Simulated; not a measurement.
Which method gave which barrier?

Saddle point of CH₇FOSi, closed shell (SiH₃F ([F][SiH3]) + CH₄O ([CH3][OH]) → CH₆OSi ([CH3][O][SiH3]) + HF; bonds formed: Si1–O7, F2–H6; bonds broken: Si1–F2, H6–O7), PBE0-D4/def2-TZVP structure:

Si1  (-0.359, 1.079, -0.672)
F2  (-1.390, -0.368, -1.553)
H3  (0.538, 1.018, -1.849)
H4  (-1.592, 1.889, -0.733)
H5  (0.489, 1.824, 0.328)
H6  (-0.951, -0.843, -0.470)
O7  (-0.428, -0.381, 0.383)
C8  (0.711, -0.952, 1.016)
H9  (0.367, -1.687, 1.743)
H10  (1.364, -1.427, 0.282)
H11  (1.251, -0.153, 1.524)
(Å)

Program: an electronic-structure code. Basis: def2-TZVPP, with def2-QZVPP for the basis limit. Cores are frozen in the correlated methods. Extrapolation: Hartree–Fock as exp(−7.88 √X), correlation as X^−2.97. Four methods, as single points on the PBE0-D4 structures, gave these electronic barriers from the start structure: 0.582, 1.083, 1.218, 1.780 eV.

(1) The methods were, in alphabetical order, CCSD(T), HF, PBE0-D4, SPW92. Which gave which? (A judgement: the text doesn't fix the answer.)

T1 diagnostic: at most 0.012.

Results:

(1) The calculation gives: SPW92 0.582; PBE0-D4 1.083; CCSD(T) 1.218; HF 1.780 eV. For comparison, CCSD(T) at an estimated basis limit (MP2 extrapolated from triple and quadruple zeta, plus CCSD(T) − MP2 in triple zeta) gives 1.205 eV.

The step is the kind of ligand exchange by which a precursor binds to a hydroxyl group, or is hydrolysed, in atomic layer deposition of oxides.

Labels in which every atom is bracketed show which atoms are joined, not bond orders.

For scale, one of the runs: CCSD(T)/def2-TZVPP, 233 basis functions (an equivalent command: `dft run in.yaml --threads 4`). The run took 52 s on 4 CPU threads (shared host), with 4.3 GiB of host memory at its peak.
